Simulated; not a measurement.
Species: C₅H₁₁O (charge 0, doublet). SMILES: C(CO)[C](C)C
Geometry: optimised at B3LYP-D3(BJ)/def2-TZVP.

Quantity: atomisation energy, in kcal/mol. Conventions: no dispersion term unless named; 6-31G* and kin with 6d, 5d where marked; frozen cores in correlated levels; non-relativistic; spin-orbit terms left out; LANL2DZ all-electron up to Ne; 6-311+G** with 5d; atomisation electronic, to ground-state atoms; open shells spin-unrestricted. Basis-set limits of correlation are two-point, X^-3; Hartree-Fock from the larger set. [CCSD(T)-MP2]/basis is that difference in the basis named. First-principles rows: single points at B3LYP-D3(BJ) geometries.

Coupled cluster is a level with limits of its own, used here on species with T1 under 0.025 (0.045 for open shells) and stable references: RI-MP2/CBS(cc-pVTZ,cc-pVQZ)+[CCSD(T)-MP2]/cc-pVTZ.

Value to compare with, RI-MP2/CBS(cc-pVTZ,cc-pVQZ)+[CCSD(T)-MP2]/cc-pVTZ: 1589.9 kcal/mol.

```json
[
 {"level": "B3LYP/STO-3G", "program": "unnamed code", "atomisation energy (kcal/mol)": "1852.0", "difference": "262.1"},
 {"level": "B3LYP/3-21G", "program": "unnamed code", "atomisation energy (kcal/mol)": "1554.6", "difference": "-35.3"},
 {"level": "B3LYP/LANL2DZ", "program": "unnamed code", "atomisation energy (kcal/mol)": "1533.8", "difference": "-56.1"},
 {"level": "B3LYP/6-31G", "program": "unnamed code", "atomisation energy (kcal/mol)": "1544.7", "difference": "-45.2"},
 {"level": "B3LYP/6-31G*", "program": "unnamed code", "atomisation energy (kcal/mol)": "1580.5", "difference": "-9.4"},
 {"level": "B3LYP/6-31+G*", "program": "unnamed code", "atomisation energy (kcal/mol)": "1569.9", "difference": "-20.0"},
 {"level": "B3LYP/6-31G**", "program": "unnamed code", "atomisation energy (kcal/mol)": "1592.8", "difference": "2.9"},
 {"level": "B3LYP/def2-SVP", "program": "unnamed code", "atomisation energy (kcal/mol)": "1590.4", "difference": "0.5"},
 {"level": "B3LYP/cc-pVDZ", "program": "unnamed code", "atomisation energy (kcal/mol)": "1558.9", "difference": "-31.0"},
 {"level": "B3LYP/6-311+G**", "program": "unnamed code", "atomisation energy (kcal/mol)": "1572.8", "difference": "-17.1"},
 {"level": "B3LYP/def2-TZVPD", "program": "unnamed code", "atomisation energy (kcal/mol)": "1579.2", "difference": "-10.7"}
]
```

Among the 10 habitual levels, B3LYP/STO-3G lies farthest from RI-MP2/CBS(cc-pVTZ,cc-pVQZ)+[CCSD(T)-MP2]/cc-pVTZ (262.1 kcal/mol) and B3LYP/def2-SVP nearest (0.5); 3 of 10 lie above it, and their mean absolute difference is 48.0 kcal/mol, the median 25.5. One case shows no general order.

The sets are all those run for this method; left out are runs that failed, that the program found above a lower state of the same kind, or whose <S^2> lies over 0.5 above the pure value.
